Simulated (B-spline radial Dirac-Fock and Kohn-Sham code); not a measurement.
Magnetic form factor of the 4f shell of Es⁵¹⁺

System: Es⁵¹⁺, configuration [Kr] 4d10 4f2.

The computed values come from a B-spline atomic structure program: configuration-average Dirac-Fock orbitals. ⟨j_K⟩ is the integral of the 4f radial density with the spherical Bessel function j_K(4πsr), s = sin θ/λ.

Hund's rules give S = 1, L = 5, J = 4 for 4f2, so g = 0.800, and the dipole approximation is F = ⟨j0⟩ + C₂⟨j2⟩ with C₂ = (2 − g)/g = 1.500.

```
s (Å⁻¹)    ⟨j0⟩    ⟨j2⟩    ⟨j4⟩    ⟨j6⟩  F (dipole)
      0  1.0000  0.0000  0.0000  0.0000      1.0000
   0.08  0.9962  0.0015  0.0000  0.0000      0.9985
    0.1  0.9941  0.0024  0.0000  0.0000      0.9976
   0.13  0.9900  0.0040  0.0000  0.0000      0.9960
   0.16  0.9848  0.0060  0.0000  0.0000      0.9939
    0.2  0.9764  0.0094  0.0000  0.0000      0.9905
   0.24  0.9662  0.0134  0.0001  0.0000      0.9863
    0.3  0.9476  0.0207  0.0002  0.0000      0.9787
   0.38  0.9172  0.0325  0.0004  0.0000      0.9660
   0.47  0.8760  0.0483  0.0010  0.0000      0.9484
   0.58  0.8171  0.0702  0.0021  0.0000      0.9224
   0.72  0.7315  0.1008  0.0047  0.0001      0.8827
    0.9  0.6113  0.1406  0.0104  0.0005      0.8222
   1.12  0.4616  0.1839  0.0214  0.0015      0.7374
   1.39  0.2937  0.2201  0.0404  0.0044      0.6239
```

Radial moments of the shell: ⟨r²⟩ = 0.08095, ⟨r⁴⟩ = 0.01026, ⟨r⁶⟩ = 0.001882 in powers of bohr.
